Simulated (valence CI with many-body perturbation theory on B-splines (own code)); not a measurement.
The numbers below are computed, except where a source is named.
## Sg92+: input, log and results

Level of theory: configuration interaction combined with many-body perturbation theory (CI+MBPT): four valence electrons over a frozen Dirac-Fock core [Ne], a basis of 6 s, 6 p, 5 d, 3 f, 1 g functions for each j, with the one-electron correlation potential Σ1 (screened to all orders), the two-electron term Σ2, the three-electron term Σ3, Breit, model QED; selected single and double excitations, second order for the rest, scaled by the run's own slope (own B-spline code, finite nucleus).

Command, and the settings that its task file holds:

```sh
python run_cv.py task.json out
```

```
atom Sg  Z=106  mass_number=269  rms_radius_fm=5.9666
core [Ne]
valence 3s2 3p2
avg = 0
basis = S
breit = 1
cap = 10000
capref = 1200
cscale = 1
de = 0.0
dress = 0
eps = 2e-08
extrap = 1
h = 0.27
hh = 1
l2 = 3
lcore = 6
maxit = 60
n2 = 5
natural = 1
nlev = 21
nno = [3, 3, 3, 2, 1]
nroot = 26
nsp = [3, 3, 2, 1, 0]
pt2 = 1
qed = 1
rpa = 1
s1 = 1
s2 = 1
s3 = 1
screen = 1
tol = 2e-05
whole = 1
```

It took 5.9 s on 1 thread of AMD EPYC 9R45 96-Core Processor (Zen 5), on a shared host.

Log. The first blocks belong to the next ion, which gives the ionisation energy. Fields: 2J, parity (1 odd), roots, reference size, generating configurations, candidates as configurations/state functions, variational space P, stored matrix elements, Davidson steps; e2 is the range of second-order energies in hartree. The first line gives the box (bohr), its intervals, the orbitals and the steps of their self-consistent field. Window is the range of levels sought, series limit the energy at which the first omitted orbital would enter, core excitation an estimate of the first excitation out of the core, left out the lowest levels not solved, and shifts from estimates the range by which levels moved from their first estimate, all in cm⁻¹.

```
rmax 0.9 intervals 52 orbitals 36 references ['3s2 3p2'] scf 2 t 0.2
2J=1 par=1 roots 2 ref 37 generators 2 cand 653/940 P 585/866 nnz 0 it 0
2J=1 par=1 roots 2 ref 37 generators 3 cand 339/479 P 645/950 nnz 0 it 0
   second order: generators 7 cand 505/761 e2 -0.00000 -0.00000
reference levels 446, estimated 120, window 38537020 1/cm; series limit 93297715, core excitation 135138748
2J=0 par=0 roots 4 ref 29 generators 8 cand 1525/2577 P 2058/3270 nnz 9.3e+05 it 4
2J=0 par=0 roots 4 ref 29 generators 10 cand 1122/1836 P 2190/3495 nnz 1e+06 it 4
   second order: generators 13 cand 990/1611 e2 -0.00001 -0.00000
2J=2 par=0 roots 4 ref 51 generators 5 cand 2283/10147 P 1129/3571 nnz 1.5e+06 it 4
2J=2 par=0 roots 4 ref 51 generators 6 cand 2254/9768 P 1993/6983 nnz 5.4e+06 it 5
   second order: generators 12 cand 1644/6997 e2 -0.00002 -0.00000
2J=4 par=0 roots 6 ref 70 generators 9 cand 3033/16522 P 1209/3596 nnz 1.4e+06 it 5
2J=4 par=0 roots 6 ref 70 generators 13 cand 2934/16917 P 2464/10000 nnz 9.5e+06 it 6
   second order: generators 20 cand 1679/10513 e2 -0.00006 -0.00001
2J=4 par=1 roots 7 ref 54 generators 10 cand 3046/16416 P 1122/3570 nnz 1.4e+06 it 4
2J=4 par=1 roots 7 ref 54 generators 14 cand 2971/16830 P 2466/9998 nnz 9.2e+06 it 5
   second order: generators 19 cand 1627/10402 e2 -0.00002 -0.00000
2J=2 par=1 roots 6 ref 50 generators 9 cand 2768/11559 P 1299/3564 nnz 1.3e+06 it 4
2J=2 par=1 roots 6 ref 50 generators 13 cand 2657/11540 P 2447/8030 nnz 5.8e+06 it 5
   second order: generators 18 cand 1509/7074 e2 -0.00002 -0.00000
2J=6 par=1 roots 4 ref 40 generators 7 cand 2707/15887 P 1104/3556 nnz 1.4e+06 it 4
2J=6 par=1 roots 4 ref 40 generators 11 cand 2878/17274 P 2267/9315 nnz 8.4e+06 it 5
   second order: generators 16 cand 1715/11515 e2 -0.00002 -0.00001
2J=6 par=0 roots 3 ref 47 generators 4 cand 2475/14950 P 949/3560 nnz 1.5e+06 it 4
2J=6 par=0 roots 3 ref 47 generators 4 cand 2223/13935 P 2018/9207 nnz 8.9e+06 it 5
   second order: generators 9 cand 1667/9957 e2 -0.00002 -0.00001
2J=0 par=1 roots 3 ref 20 generators 6 cand 1514/2440 P 1918/3019 nnz 8.2e+05 it 3
2J=0 par=1 roots 3 ref 20 generators 7 cand 1440/2551 P 1985/3111 nnz 8.6e+05 it 4
   second order: generators 10 cand 1373/2459 e2 -0.00001 -0.00000
2J=8 par=0 roots 1 ref 34 generators 3 cand 2042/12269 P 1121/3541 nnz 1.4e+06 it 4
2J=8 par=0 roots 1 ref 34 generators 3 cand 1760/11262 P 1737/6690 nnz 4.7e+06 it 5
   second order: generators 7 cand 1670/9551 e2 -0.00002 -0.00002
2J=8 par=1 roots 1 ref 22 generators 3 cand 1962/10401 P 933/3528 nnz 1.6e+06 it 4
2J=8 par=1 roots 1 ref 22 generators 3 cand 1707/9395 P 1245/4917 nnz 3.2e+06 it 4
   second order: generators 6 cand 1861/10157 e2 -0.00002 -0.00002
left out: unestimated 56211885, estimated 40779808, shifts from estimates 0 to 125
operators 0.2
```

The Davidson iterations converged.

The last digits are not significant, and no measured levels were compared; by estimate large intervals hold to a few tenths of a per cent, small ones and those within an open d or f shell to about a per cent.

```
Valence energy                            : -2508.75 hartree
Ionisation energy                         : 16590 eV (NIST: 16600 ± 400 eV (theoretical))
Reference configurations for the orbitals : 3s2 3p2
Radial orbitals                           : 36
Box radius                                : 0.9063 bohr
Largest variational space                 : 10000
Lowest levels                             : (3s^2 3p1/2^2) J=0 0.0, (3s^2 3p1/2 3p3/2) J=1 2183.8, (3s^2 3p1/2 3p3/2) J=2 2196.3, (3s 3p1/2^2 3p3/2) J=2 2494.9, (3s 3p1/2^2 3p3/2) J=1 2527.3, (3s^2 3p1/2 3d3/2) J=2 2531.6, (3s^2 3p1/2 3d3/2) J=1 2619.0, (3s 3p1/2^2 3d3/2) J=1 2851.1, (3s 3p1/2^2 3d3/2) J=2 2863.9, (3s^2 3p1/2 3d5/2) J=2 2988.1, (3s^2 3p1/2 3d5/2) J=3 2992.6, (3s 3p1/2^2 3d5/2) J=3 3300.5, (3s 3p1/2^2 3d5/2) J=2 3324.6, (3s^2 3p3/2^2) J=2 4395.4 eV
```

Levels are named by their leading jj configuration (3d3/2^4 stands for four electrons in 3d with j = 3/2), which in mixed levels can hold well under half, so a name can repeat and another be missing.
